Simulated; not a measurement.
Reactions of `BC(F)CCl`.

Computed with an electronic-structure code on PBE0-D4/def2-TZVP structures; ΔE is electronic, products minus reactants. CCSD(T)/CBS adds triple-zeta CCSD(T) − MP2 to the extrapolated MP2 energy (def2 sets, frozen cores). This one scheme is used for every species. DFT in def2-TZVPP. Triplets are unrestricted, without spin–orbit coupling. For Ga, Ge outer-core shells are correlated without core-valence functions, which leaves a few kJ/mol of doubt a bond. Scalar relativity is left out up to krypton. Each species was taken in one conformer, which may not be the lowest. Close contacts that the SMILES don't draw, and that count in the energies: Cl···B 2.08 Å in `BC(C)(F)Cl`; Cl···B 2.15 Å in `BC(F)Cl`.

```
                                               reaction  CCSD(T)/CBS(def2) (kJ/mol)
                                `BC(F)CCl` → `CB(F)CCl`                           ?
     `BC(F)CCl` + `[OH][GaH2]` → `B[O][GaH2]` + `FCCCl`                        -143
                                `BC(F)CCl` → `CCB(F)Cl`                        -402
`BC(F)CCl` + `O[CH2][GeH3]` → `BO[CH2][GeH3]` + `FCCCl`                           ?
                              `BC(F)CCl` → `BC(C)(F)Cl`                         -40
                 `BC(F)CCl` + CH₃OH → `COC(F)CCl` + BH₃                          21
             `BC(F)CCl` → `BC(F)Cl` + `[CH2]` (triplet)                         422
              `BC(F)CCl` + `C=NC` → `BC(F)CN=C` + `CCl`                           1
                 `BC(F)CCl` + `C=N` → `BC(F)CN=C` + HCl                         -10
                                `BC(F)CCl` → `CB(Cl)CF`                           ?
```

Q: Fill in the missing values. (Estimate.)

A: the program gave: `BC(F)CCl` → `CB(F)CCl`: -292.5 kJ/mol; `BC(F)CCl` + `O[CH2][GeH3]` → `BO[CH2][GeH3]` + `FCCCl`: -161.1 kJ/mol; `BC(F)CCl` → `CB(Cl)CF`: -215.4 kJ/mol.

Largest T1 diagnostic: 0.016, for `B[O][GaH2]`.

Wall-clock times of runs on species here (2 to 13 atoms): PBE0-D4/def2-TZVPP single point (20 runs), 0.2 to 3.7 s each on 2 to 4 threads; PBE0-D4/def2-TZVP relaxation (20 runs), 0.65 to 61 s each on 2 to 4 threads; CCSD(T)/def2-TZVPP single point (20 runs), 0.25 s to 6.4 min each on 2 to 4 threads, plus one NVIDIA H100 GPU for one of the runs; PBE0-D4/def2-TZVP vibrational analysis (15 runs), 1.5 s to 2.3 min each on 2 to 4 threads. They ran on various AMD EPYC, Arm Neoverse and Intel Xeon processors (where recorded). Some hosts and some GPUs were shared, so the times are rough. The program was a development build.
